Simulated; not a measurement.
# A barrier at the coupled-cluster level

Start structure (BSiNH$_{5}$F, closed shell), relaxed at PBE0-D4/def2-TZVP:

B1  (-0.651, -0.186, -0.384)
Si2  (0.463, 1.060, 0.769)
N3  (-0.182, -1.416, -0.835)
H4  (0.735, -1.763, -0.619)
F5  (-1.896, 0.175, -0.737)
H6  (1.804, 0.470, 1.045)
H7  (0.668, 2.372, 0.094)
H8  (-0.204, 1.320, 2.075)
H9  (-0.738, -2.032, -1.408)
(Å)

The step: BSiNH₅F ([NH2][B]([F])[SiH3]) → BNHF ([NH][B][F]) + SiH₂ + H₂; bonds formed: Si2–H4, H4–H6; bonds broken: B1–Si2, Si2–H6, N3–H4. Basis: def2-TZVPP and def2-QZVPP; cores frozen in the correlated methods. Extrapolation: Hartree–Fock as exp(−7.88 √X), correlation as X^−2.97. Energies below are by CCSD(T) at an estimated basis limit (MP2 extrapolated from triple and quadruple zeta, plus CCSD(T) − MP2 in triple zeta).

Question: What are the electronic barrier and the energy of the step, from the start structure to the end structure? (Judge from chemistry; the value comes from the calculation.)

Answer: Computed: Barrier 398.2 kJ/mol; step energy 390.8 kJ/mol (uphill); reverse barrier, their difference, 7.3 kJ/mol. Barrier and step energy count from the start structure, the reverse barrier from the end structure.

The saddle point: One imaginary mode of 159i cm⁻¹.
| pair | start (Å) | saddle (Å) | end (Å) |
| --- | --- | --- | --- |
| Si2–H4 | 3.16 | 1.76 | 1.74 |
| H4–H6 | 2.98 | 0.82 | 0.82 |
| B1–Si2 | 2.03 | 2.95 | 3.48 |
| Si2–H6 | 1.49 | 1.80 | 1.79 |
| N3–H4 | 1.00 | 2.20 | 2.43 |

Zero-point energy (harmonic, PBE0-D4): ZPE is 154.1 kJ/mol at the start and 131.6 kJ/mol at the saddle, so the barrier goes from 398.2 to 375.6 kJ/mol.

The T1 diagnostic stays at or below 0.015.

Labels in which every atom is bracketed show which atoms are joined, not bond orders.

For scale, one of the runs: CCSD(T)/def2-TZVPP, 205 basis functions (an equivalent command: `dft run in.yaml --threads 4`). Hardware: 4 CPU threads, shared host. Wall time 43 s; peak host memory 2.7 GiB.
